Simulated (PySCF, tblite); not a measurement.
## Complex of GeH3F and ammonia

A gas-phase complex of GeH3F and ammonia; neutral, singlet. The structure comes from a short search (6 tight-binding starts) and was relaxed by PBE0-D3(BJ)/def2-SVPD; another way of binding may lie lower. Frequencies by PBE0-D3(BJ)/def2-SVPD show no clear imaginary mode.

Parts: 1 = GeH3F ([F][GeH3]), atoms 1–5; 2 = ammonia (N), atoms 6–9.

```xyz
9

Ge   -0.237    0.229    0.195
F     1.272   -0.573   -0.351
H    -1.251   -0.334   -0.805
H     0.137    1.705    0.028
H    -0.343   -0.287    1.633
N    -2.426    1.396    0.986
H    -2.237    2.103    1.691
H    -2.899    1.855    0.213
H    -3.078    0.729    1.390
```
(Å; atoms numbered from 1)

Contacts between parts, classed by geometry: F2–Ge1···N6 2.603 Å (tetrel bond, 180°).

Interaction energies are complex less parts, with the parts frozen as they stand in it; counterpoise-corrected, in kcal/mol (PySCF).

(1) How strongly do the parts interact, level by level?

(2) What holds them together? Decompose the wB97M-D3(BJ)/def2-TZVPD energy: frozen parts, their antisymmetrised product, then relaxation.

The parts were also relaxed and run alone, at the levels used for the complex: shieldings by PBE0/pcSseg-2; core levels by delta-SCF with SCAN, pcX-2 on the ionised atom and pcseg-1 elsewhere, spin-free X2C.

(3) How do these values change when the complex forms?

Results:

(1) 
| level | interaction | superposition error removed |
| --- | --- | --- |
| wB97M-D3(BJ)/def2-TZVPD | -8.53 | -0.37 |
| PBE0-D3(BJ)/def2-TZVPD | -9.13 | -0.35 |

(2) electrostatic -23.3, Pauli repulsion +25.8, orbital relaxation -9.8, dispersion correction -1.6 kcal/mol, which sum to the value before the counterpoise correction; the Pauli term holds the exchange-correlation of the frozen density too. Of the attraction, 67 % is electrostatic, 28 % is orbital relaxation, 5 % is dispersion correction.

(3) 
```csv
property,alone,in the complex,change
F2–Ge1 bond (Å),1.761,1.794,+0.033
shielding of Ge1 (ppm),1367.4,1477.2,+109.8
shielding of N6 (ppm),262.5,240.0,-22.5
shielding of F2 (ppm),447.1,375.9,-71.2
F2 1s core level (eV),691.34,689.80,-1.54
N6 1s core level (eV),405.54,406.47,+0.93
```

Shieldings and excitations lack spin-orbit coupling, which matters at and next to atoms heavier than Zn.

The 5 runs behind this took 5.3 min in all, one thread each of Intel Xeon 6975P-C on a shared host, launched as `OMP_NUM_THREADS=1 python cluster_run.py task.json out`.
